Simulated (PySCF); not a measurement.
A series of related molecules.

All values: PBE0/pcSseg-1 (PySCF) at GFN2-xTB geometries, gas phase, one conformer each.

Task: Rank by HOMO–LUMO gap, lowest first.
A. `c1([SiH2][SiH2]Cl)ncccc1`
B. `[SiH2](c1ccncn1)CCl`
C. `ClC[SiH2]C1=NC=CN=C1`
D. `ClC[SiH2]c1ncccn1`
E. `Cc1ccc([SiH2]CCl)nc1`

Result: C (5.50 eV), B (5.71 eV), D (6.07 eV), E (6.27 eV), A (6.39 eV).

Task: Rank by dipole moment, lowest first.
A. `[Cl:1][CH2:2][SiH2:3][c:4]1[cH:5][n:6][cH:7][cH:8][n:9]1` with Cl1–C2–Si3–C4 180°, C2–Si3–C4–C5 180°
B. `[Cl:1][CH2:2][SiH2:3][c:4]1[n:5][cH:6][cH:7][cH:8][n:9]1` with Cl1–C2–Si3–C4 180°, C2–Si3–C4–N5 0°
C. `[Cl:1][CH2:2][CH2:3][SiH2:4][c:5]1[cH:6][cH:7][cH:8][cH:9][n:10]1` with Cl1–C2–C3–Si4 -176°, C2–C3–Si4–C5 61°, C3–Si4–C5–C6 126°
D. `[F:1][CH2:2][SiH2:3][c:4]1[cH:5][cH:6][cH:7][cH:8][n:9]1` with F1–C2–Si3–C4 180°, C2–Si3–C4–C5 180°
E. `[NH2:1][c:2]1[cH:3][cH:4][c:5]([SiH2:6][CH2:7][Cl:8])[n:9][cH:10]1` with C4–C5–Si6–C7 -178°, C5–Si6–C7–Cl8 179°

Result: A (2.33 D), D (4.03 D), C (4.23 D), B (4.70 D), E (6.35 D).

Task: Rank by the highest Hirshfeld charge on any atom, highest value first.
A. `Cl[SiH2][SiH2]c1ccccn1`
B. `ClC[SiH2]c1cnccn1`
C. `ClC(Cl)[SiH2]C1=CC=CC=N1`

Result: B (+0.332 e), C (+0.315 e), A (+0.245 e).

All values together:

```json
{"SMILES": "ClC[SiH2]c1ccccn1", "change": "parent", "formula": "C6H8ClNSi", "μ (D)": "4.26", "HOMO (eV)": "-7.39", "LUMO (eV)": "-1.16", "lowest IAO charge (e)": "-0.520 (C)", "highest IAO charge (e)": "+0.774 (Si)", "lowest Hirshfeld charge (e)": "-0.148 (N)", "highest Hirshfeld charge (e)": "+0.326 (Si)"}
{"SMILES": "ClC[SiH2]c1ccncn1", "change": "ring CH replaced by N", "formula": "C5H7ClN2Si", "μ (D)": "2.26", "HOMO (eV)": "-7.40", "LUMO (eV)": "-1.69", "lowest IAO charge (e)": "-0.520 (C)", "highest IAO charge (e)": "+0.775 (Si)", "lowest Hirshfeld charge (e)": "-0.162 (N)", "highest Hirshfeld charge (e)": "+0.334 (Si)"}
{"SMILES": "ClC(Cl)[SiH2]c1ccccn1", "change": "H on C replaced by Cl", "formula": "C6H7Cl2NSi", "μ (D)": "4.21", "HOMO (eV)": "-7.54", "LUMO (eV)": "-1.37", "lowest IAO charge (e)": "-0.371 (C)", "highest IAO charge (e)": "+0.779 (Si)", "lowest Hirshfeld charge (e)": "-0.148 (N)", "highest Hirshfeld charge (e)": "+0.315 (Si)"}
{"SMILES": "FC[SiH2]c1ccccn1", "change": "Cl replaced by F", "formula": "C6H8FNSi", "μ (D)": "4.03", "HOMO (eV)": "-7.40", "LUMO (eV)": "-1.14", "lowest IAO charge (e)": "-0.330 (F)", "highest IAO charge (e)": "+0.756 (Si)", "lowest Hirshfeld charge (e)": "-0.147 (N)", "highest Hirshfeld charge (e)": "+0.333 (Si)"}
{"SMILES": "Nc1ccc([SiH2]CCl)nc1", "change": "H on C replaced by NH2", "formula": "C6H9ClN2Si", "μ (D)": "6.35", "HOMO (eV)": "-6.48", "LUMO (eV)": "-0.80", "lowest IAO charge (e)": "-0.520 (C)", "highest IAO charge (e)": "+0.774 (Si)", "lowest Hirshfeld charge (e)": "-0.185 (N)", "highest Hirshfeld charge (e)": "+0.319 (Si)"}
{"SMILES": "ClC[SiH2][SiH2]c1ccccn1", "change": "SiH2 inserted into a Si-C bond", "formula": "C6H10ClNSi2", "μ (D)": "4.62", "HOMO (eV)": "-7.53", "LUMO (eV)": "-1.22", "lowest IAO charge (e)": "-0.508 (C)", "highest IAO charge (e)": "+0.476 (Si)", "lowest Hirshfeld charge (e)": "-0.135 (N)", "highest Hirshfeld charge (e)": "+0.238 (Si)"}
{"SMILES": "Cc1ccc([SiH2]CCl)nc1", "change": "H on C replaced by CH3", "formula": "C7H10ClNSi", "μ (D)": "4.83", "HOMO (eV)": "-7.29", "LUMO (eV)": "-1.02", "lowest IAO charge (e)": "-0.519 (C)", "highest IAO charge (e)": "+0.774 (Si)", "lowest Hirshfeld charge (e)": "-0.149 (N)", "highest Hirshfeld charge (e)": "+0.324 (Si)"}
{"SMILES": "Cl[SiH2][SiH2]c1ccccn1", "change": "C replaced by Si", "formula": "C5H8ClNSi2", "μ (D)": "4.69", "HOMO (eV)": "-7.64", "LUMO (eV)": "-1.24", "lowest IAO charge (e)": "-0.344 (Cl)", "highest IAO charge (e)": "+0.527 (Si)", "lowest Hirshfeld charge (e)": "-0.156 (Cl)", "highest Hirshfeld charge (e)": "+0.245 (Si)"}
{"SMILES": "ClC[SiH2]c1ncccn1", "change": "ring CH replaced by N", "formula": "C5H7ClN2Si", "μ (D)": "4.70", "HOMO (eV)": "-7.57", "LUMO (eV)": "-1.49", "lowest IAO charge (e)": "-0.529 (C)", "highest IAO charge (e)": "+0.786 (Si)", "lowest Hirshfeld charge (e)": "-0.159 (N)", "highest Hirshfeld charge (e)": "+0.328 (Si)"}
{"SMILES": "ClCC[SiH2]c1ccccn1", "change": "CH2 inserted into a Cl-C bond", "formula": "C7H10ClNSi", "μ (D)": "4.23", "HOMO (eV)": "-7.39", "LUMO (eV)": "-1.27", "lowest IAO charge (e)": "-0.532 (C)", "highest IAO charge (e)": "+0.757 (Si)", "lowest Hirshfeld charge (e)": "-0.161 (C)", "highest Hirshfeld charge (e)": "+0.341 (Si)"}
{"SMILES": "Nc1cccnc1[SiH2]CCl", "change": "H on C replaced by NH2", "formula": "C6H9ClN2Si", "μ (D)": "4.83", "HOMO (eV)": "-6.49", "LUMO (eV)": "-0.98", "lowest IAO charge (e)": "-0.513 (C)", "highest IAO charge (e)": "+0.748 (Si)", "lowest Hirshfeld charge (e)": "-0.183 (N)", "highest Hirshfeld charge (e)": "+0.310 (Si)"}
{"SMILES": "ClC[SiH2]c1cnccn1", "change": "ring CH replaced by N", "formula": "C5H7ClN2Si", "μ (D)": "2.33", "HOMO (eV)": "-7.25", "LUMO (eV)": "-1.75", "lowest IAO charge (e)": "-0.520 (C)", "highest IAO charge (e)": "+0.775 (Si)", "lowest Hirshfeld charge (e)": "-0.143 (N)", "highest Hirshfeld charge (e)": "+0.332 (Si)"}
```

Conformers: `[Cl:1][CH2:2][SiH2:3][c:4]1[cH:5][cH:6][cH:7][cH:8][n:9]1` with Cl1–C2–Si3–C4 180°, C2–Si3–C4–C5 180°; `[Cl:1][CH2:2][SiH2:3][c:4]1[cH:5][cH:6][n:7][cH:8][n:9]1` with Cl1–C2–Si3–C4 180°, C2–Si3–C4–C5 180°; `[Cl:1][CH:2]([Cl:3])[SiH2:4][c:5]1[cH:6][cH:7][cH:8][cH:9][n:10]1` with Cl1–C2–Si4–C5 -66°, C2–Si4–C5–C6 135°; `[F:1][CH2:2][SiH2:3][c:4]1[cH:5][cH:6][cH:7][cH:8][n:9]1` with F1–C2–Si3–C4 180°, C2–Si3–C4–C5 180°; `[NH2:1][c:2]1[cH:3][cH:4][c:5]([SiH2:6][CH2:7][Cl:8])[n:9][cH:10]1` with C4–C5–Si6–C7 -178°, C5–Si6–C7–Cl8 179°; `[Cl:1][CH2:2][SiH2:3][SiH2:4][c:5]1[cH:6][cH:7][cH:8][cH:9][n:10]1` with Cl1–C2–Si3–Si4 -175°, C2–Si3–Si4–C5 -42°, Si3–Si4–C5–C6 168°; `[CH3:1][c:2]1[cH:3][cH:4][c:5]([SiH2:6][CH2:7][Cl:8])[n:9][cH:10]1` with C4–C5–Si6–C7 180°, C5–Si6–C7–Cl8 180°; `[Cl:1][SiH2:2][SiH2:3][c:4]1[cH:5][cH:6][cH:7][cH:8][n:9]1` with Cl1–Si2–Si3–C4 179°, Si2–Si3–C4–C5 -179°; `[Cl:1][CH2:2][SiH2:3][c:4]1[n:5][cH:6][cH:7][cH:8][n:9]1` with Cl1–C2–Si3–C4 180°, C2–Si3–C4–N5 0°; `[Cl:1][CH2:2][CH2:3][SiH2:4][c:5]1[cH:6][cH:7][cH:8][cH:9][n:10]1` with Cl1–C2–C3–Si4 -176°, C2–C3–Si4–C5 61°, C3–Si4–C5–C6 126°; `[NH2:1][c:2]1[cH:3][cH:4][cH:5][n:6][c:7]1[SiH2:8][CH2:9][Cl:10]` with N6–C7–Si8–C9 0°, C7–Si8–C9–Cl10 179°; `[Cl:1][CH2:2][SiH2:3][c:4]1[cH:5][n:6][cH:7][cH:8][n:9]1` with Cl1–C2–Si3–C4 180°, C2–Si3–C4–C5 180°.

Task: Give the shifts from the parent, `ClC[SiH2]c1ccccn1`.

Result: 
| SMILES | change in μ (D) | change in HOMO (eV) | change in LUMO (eV) |
| --- | --- | --- | --- |
| ClC[SiH2]c1ccncn1 | -2.00 | -0.01 | -0.53 |
| ClC(Cl)[SiH2]c1ccccn1 | -0.05 | -0.15 | -0.21 |
| FC[SiH2]c1ccccn1 | -0.23 | -0.01 | +0.02 |
| Nc1ccc([SiH2]CCl)nc1 | +2.09 | +0.91 | +0.36 |
| ClC[SiH2][SiH2]c1ccccn1 | +0.36 | -0.14 | -0.06 |
| Cc1ccc([SiH2]CCl)nc1 | +0.57 | +0.10 | +0.14 |
| Cl[SiH2][SiH2]c1ccccn1 | +0.43 | -0.25 | -0.08 |
| ClC[SiH2]c1ncccn1 | +0.44 | -0.18 | -0.33 |
| ClCC[SiH2]c1ccccn1 | -0.03 | 0.00 | -0.11 |
| Nc1cccnc1[SiH2]CCl | +0.57 | +0.90 | +0.18 |
| ClC[SiH2]c1cnccn1 | -1.93 | +0.14 | -0.59 |

Time and hardware: 12 timed runs behind this (PBE0/pcSseg-1 NMR shielding; inputs of 16 to 20 atoms) took 56 s to 2 min of wall time each (median 83 s), on one thread of Arm Neoverse N1. The hosts were shared with other jobs.
